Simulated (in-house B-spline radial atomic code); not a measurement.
Lr⁺: [Rn] 5f14 7s2

Level of theory: Dirac-Kohn-Sham relativistic LDA, spherical fractional occupations, Fermi nucleus of rms radius 5.94651 fm; calculated with a radial B-spline atomic code at the basis-set limit.

Effective charges: Z_r = [3n² - l(l+1)]/(2<r>) from the radius, Z_e = n√(-2ε) from the energy, and Slater's rules. Values are occupation-weighted means over j. An effective charge above Z reflects the relativistic contraction of the inner shells.

| shell | electrons | ε (eV) | <r> (bohr) | Z_r | Z_e | Slater |
| --- | --- | --- | --- | --- | --- | --- |
| 1s | 2 | -151960 | 0.0115 | 130.42 | 105.68 | 102.70 |
| 2s | 2 | -29711 | 0.04731 | 126.83 | 93.46 | 98.85 |
| 2p | 6 | -24348 | 0.04542 | 110.08 | 84.61 | 98.85 |
| 3s | 2 | -7771.4 | 0.1239 | 108.94 | 71.70 | 91.75 |
| 3p | 6 | -6289.6 | 0.1294 | 96.56 | 64.50 | 91.75 |
| 3d | 10 | -4921.7 | 0.1204 | 87.24 | 57.06 | 81.85 |
| 4s | 2 | -2109.2 | 0.2667 | 90.00 | 49.80 | 75.25 |
| 4p | 6 | -1618.3 | 0.2894 | 79.46 | 43.62 | 75.25 |
| 4d | 10 | -1114 | 0.3019 | 69.55 | 36.19 | 63.85 |
| 4f | 14 | -657.48 | 0.2905 | 61.96 | 27.81 | 52.45 |
| 5s | 2 | -499.53 | 0.5373 | 69.79 | 30.30 | 45.35 |
| 5p | 6 | -337.24 | 0.6064 | 60.19 | 24.89 | 45.35 |
| 5d | 10 | -165.02 | 0.7041 | 49.00 | 17.41 | 31.85 |
| 6s | 2 | -77.924 | 1.18 | 45.76 | 14.36 | 13.35 |
| 6p | 6 | -40.089 | 1.494 | 35.48 | 10.30 | 13.35 |
| 5f | 14 | -19.873 | 0.9946 | 31.67 | 6.04 | 20.45 |
| 7s | 2 | -11.696 | 3.169 | 23.20 | 6.49 | 3.85 |

The least bound orbital is 7s1/2 at -11.7 eV, and it is also the most diffuse (<r> = 3.169 bohr).

Spin-orbit splittings of the orbital energies (j = l + 1/2 above j = l - 1/2 when positive): 2p 6707 eV, 3p 1593 eV, 3d 300.9 eV, 4p 438.8 eV, 4d 76.99 eV, 4f 21.87 eV, 5p 117.4 eV, 5d 17.29 eV, 6p 18.27 eV, 5f 2.664 eV.

For the 1s electron the small component carries 16.5 % of the norm, the zero-frequency Breit interaction raises the level by 757.5 eV, self-energy by 558.8 eV, and vacuum polarisation lowers it by 166.9 eV.

The run behind this took 3.3 s on one thread (processor not recorded).
